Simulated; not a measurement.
The numbers below are computed, except where a source is named.
Task: The mean radii <r> (bohr) of the occupied orbitals of an atom or ion are listed with their occupations. Level of theory: scalar-relativistic Kohn-Sham, LDA (Slater exchange, VWN5 correlation), spin-polarised, spherical densities, finite nucleus; Fermi nuclear charge, rms radius of each element as measured or else 0.836 A^(1/3) + 0.57 fm (a radial shooting solver on a logarithmic mesh with Libxc functionals).

| orbital | occ. | <r> |
|---|---|---|
| 1s up | 1 | 0.01345 |
| 1s down | 1 | 0.01344 |
| 2s up | 1 | 0.05619 |
| 2s down | 1 | 0.05615 |
| 2p up | 3 | 0.05239 |
| 2p down | 3 | 0.05234 |
| 3s up | 1 | 0.1401 |
| 3s down | 1 | 0.1403 |
| 3p up | 3 | 0.1425 |
| 3p down | 3 | 0.1428 |
| 3d up | 5 | 0.1279 |

Name the element and its charge. Open shells, if any, are filled with parallel spins first.

Result: Z = 93, neptunium, charge +70: Np70+ in [Ar] 3d5. The 1s radius gives Z: for a bare nucleus <r> = (2 gamma + 1)/(2Z) with gamma = sqrt(1 - (Z/c)^2), 0.01327 bohr for Z = 93, and screening makes it slightly larger (0.01345 here). The occupations add up to 23, and the charge is Z minus that.

Cost: the run behind this needed 0.14 s of wall time on one thread (processor not recorded).
